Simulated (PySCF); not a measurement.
Here is a job for PySCF.
```python
from pyscf import gto, scf, dft, solvent

mol = gto.Mole()
mol.atom = '''
    C    -0.57492909   -1.04080376   -0.84846074
    N     0.22571926   -0.27211499   -0.07587216
    C     1.57462023   -0.72030627    0.17842845
    C    -0.22719923    0.90538050    0.45575745
    O    -1.34539118    1.34890672    0.28820273
    H    -0.19579610   -1.95615580   -1.25123661
    H    -1.57234915   -0.69862042   -1.03002422
    H     1.56272140   -1.68916851    0.68156960
    H     2.09124195   -0.00071985    0.81127323
    H     2.12241401   -0.82284896   -0.76039720
    H     0.53991106    1.41544190    1.05994759
'''
mol.basis = '6-31g'
mol.spin = 1
mol.verbose = 3
mol.build()

mf = dft.UKS(mol)
mf.xc = 'pbe'
mf = mf.PCM()
mf.with_solvent.method = 'IEF-PCM'
mf.with_solvent.eps = 2.3741
mf.kernel()
```

Question: What does this run give for the Mulliken (on the basis functions themselves) charges in atom order, number of basis functions, total energy, nuclear repulsion energy, <S^2>, dipole moment?

Answer: 
- Mulliken (on the basis functions themselves) charges in atom order: C1 -0.16, N2 -0.42, C3 -0.32, C4 0.27, O5 -0.42, H6 0.16, H7 0.18, H8 0.20, H9 0.19, H10 0.20, H11 0.13
- number of basis functions: 57
- total energy: -247.4827 Eh
- nuclear repulsion energy: 174.4199 Eh
- <S^2>: 0.753
- dipole moment: 4.75 D

These values belong to the state on which the SCF converged, which isn't shown to be the lowest.
